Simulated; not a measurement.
Program: an electronic-structure code. Geometries: PBE0-D4/def2-TZVP. ΔE: electronic, gas phase. CCSD(T)/CBS adds triple-zeta CCSD(T) − MP2 to the extrapolated MP2 energy (def2 sets, frozen cores). For Ge outer-core shells are correlated without core-valence functions, which leaves a few kJ/mol of doubt a bond. Scalar relativity is left out up to krypton. One conformer a species, not always the lowest.

Consider the cleavage of the B–Ge bond: `CC[BH][GeH3]` + `O[SiH3]` → `CCBO[SiH3]` + GeH₄.

`CC[BH][GeH3]`:

Cartesian coordinates in Å:
```
C 1.048 -1.049 -0.726
C 1.072 -0.332 0.616
B -0.147 0.521 1.054
Ge -1.723 0.975 -0.209
H 0.855 -0.351 -1.545
H 1.994 -1.552 -0.938
H 0.260 -1.805 -0.754
H 1.898 0.404 0.646
H 1.340 -1.018 1.433
H -0.150 0.964 2.169
H -2.445 -0.313 -0.658
H -1.219 1.654 -1.501
H -2.783 1.902 0.413
```

`O[SiH3]`:

Z-matrix (Å, degrees):
```
Si
O 1 1.648
H 1 1.489 2 111.7
H 1 1.489 2 111.7 3 120.9
H 1 1.481 2 105.9 3 -119.6
H 2 0.957 1 117.9 3 -60.5
```

`CCBO[SiH3]`:

Cartesian coordinates in Å:
```
C 1.495 -1.224 1.544
C 1.147 -0.741 0.140
B -0.259 -0.076 -0.012
O -0.485 0.816 -1.009
Si -1.839 1.642 -1.471
H 2.448 -1.757 1.568
H 0.727 -1.898 1.932
H 1.571 -0.387 2.243
H 1.132 -1.603 -0.548
H 1.924 -0.080 -0.261
H -1.177 -0.361 0.722
H -2.978 1.316 -0.574
H -2.165 1.259 -2.866
H -1.541 3.094 -1.408
```

GeH₄:

```xyz
5

Ge    0.000    0.000    0.000
H     0.576    1.418   -0.103
H    -1.040   -0.048    1.127
H     1.131   -0.991    0.305
H    -0.668   -0.379   -1.328
```

```csv
species,CCSD(T)/CBS(def2) energy (Eh)
`CC[BH][GeH3]`,-2182.40126
`O[SiH3]`,-366.69042
`CCBO[SiH3]`,-470.65252
GeH₄,-2078.49493
```

(1) Work out ΔE.

Largest T1 diagnostic among the species: 0.012.

Answers

(1) ΔE = (-470.65252) + (-2078.49493) − (-2182.40126) − (-366.69042) = -0.05577 Eh = -146.4 kJ/mol.

In def2-TZVPP, CCSD(T) changes the Hartree–Fock value by +19.2 kJ/mol (the triples alone add +1.1 kJ/mol) and MP2 changes it by +18.3 kJ/mol. From PBE to PBE0 (25 % exact exchange), in def2-TZVPP and without D4, ΔE moves by −3.3 kJ/mol.

Wall times of runs on species here (5 to 14 atoms): PBE0-D4/def2-TZVPP single point (4 runs), 0.7 to 3.7 s each; PBE0-D4/def2-TZVP relaxation (4 runs), 2.5 to 74 s each; PBE0-D4/def2-TZVP vibrational analysis (3 runs), 17 s to 4 min each; CCSD(T)/def2-TZVPP single point (4 runs), 2.8 s to 5.4 min each. They ran on 2 to 4 threads of Arm Neoverse V1 (where recorded). Some hosts were shared with other jobs. The program was a development build.
